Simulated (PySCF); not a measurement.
# Pu⁶⁸⁺: ionisation energy

Pu⁶⁸⁺ [Ar] 3d8 [3d3/2^4 3d5/2^4, M_J = 4] → Pu⁶⁹⁺ [Ar] 3d7 [3d3/2^4 3d5/2^3, M_J = 9/2], as a difference of total energies. Calculation: PySCF 2.14, in an uncontracted even-tempered set (15 s from 24 bohr⁻², ratio 2.8; 13 p from 31 bohr⁻², ratio 2.8; 8 d from 31 bohr⁻², ratio 2.8; 3 f from 110 bohr⁻², ratio 3); the two-component X2C-1e Hamiltonian. Correlated levels: [Ne] frozen; the 72 highest virtual spinors dropped. "Screened" scales the spin-orbit matrix elements by Boettger's factors to mimic the two-electron term; Breit and QED terms are absent.

```
                    method  ionisation energy (eV)
           GHF (spin-free)                  8257.9
          GMP2 (spin-free)                  8259.1
 GHF (screened spin-orbit)                  8173.5
GMP2 (screened spin-orbit)                  8174.7
```

Breit and QED terms and the two-electron picture change are absent.

The spin-free rows relax to the high-spin LS determinant and lack the spin-orbit shift.

The labels give the starting determinants; with spin-orbit coupling the two ends relaxed to ⟨J²⟩ = 20.00, ⟨L²⟩ = 13.51, ⟨S²⟩ = 1.85 and ⟨J²⟩ = 24.75, ⟨L²⟩ = 16.70, ⟨S²⟩ = 2.51.

For comparison: 8170 ± 50 eV (theoretical estimate listed by NIST; NIST Atomic Spectra Database, ionization energies).
